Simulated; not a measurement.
Pu XX, configuration [Xe] 4f14 5d7. Method: Dirac Kohn-Sham, LB94 model potential, spin-unpolarised, spherical densities, finite nucleus; open shells fill j = l - 1/2 first; Fermi nuclear charge, rms radius 5.8948 fm; computed with a radial shooting solver on a logarithmic mesh with Libxc functionals. Some entries of the table are withheld. Estimate them.

| orbital | occ. | eigenvalue (hartree) | r(max) (bohr) |
|---|---|---|---|
| 1s1/2 | 2 | -4507.370 | 0.007811 |
| 2s1/2 | 2 | -861.8868 | 0.04694 |
| 2p1/2 | 2 | (1) | 0.03323 |
| 2p3/2 | 4 | (2) | 0.04246 |
| 3s1/2 | 2 | -230.5729 | 0.1326 |
| 3p1/2 | 2 | -217.4551 | (3) |
| 3p3/2 | 4 | -180.9179 | (4) |
| 3d3/2 | 4 | -159.7300 | 0.1080 |
| 3d5/2 | 6 | -152.3941 | 0.1128 |
| 4s1/2 | 2 | -70.42477 | 0.2948 |
| 4p1/2 | 2 | -64.41847 | 0.2902 |
| 4p3/2 | 4 | -54.79492 | 0.3255 |
| 4d3/2 | 4 | -45.09811 | 0.3127 |
| 4d5/2 | 6 | -43.32928 | 0.3228 |
| 4f5/2 | 6 | -30.60193 | (5) |
| 4f7/2 | 8 | -30.12488 | (6) |
| 5s1/2 | 2 | -26.67242 | 0.6013 |
| 5p1/2 | 2 | -24.22771 | 0.6149 |
| 5p3/2 | 4 | -21.65248 | 0.6833 |
| 5d3/2 | 4 | -17.91790 | 0.7228 |
| 5d5/2 | 3 | -17.49145 | 0.7428 |

Answer. 
(1) 2p1/2 eigenvalue (hartree): -833.8864
(2) 2p3/2 eigenvalue (hartree): -676.1650
(3) 3p1/2 r(max) (bohr): 0.1225
(4) 3p3/2 r(max) (bohr): 0.1407
(5) 4f5/2 r(max) (bohr): 0.2719
(6) 4f7/2 r(max) (bohr): 0.2764

Run time: the calculation behind this took 0.16 s (wall time) on one thread (processor not recorded).
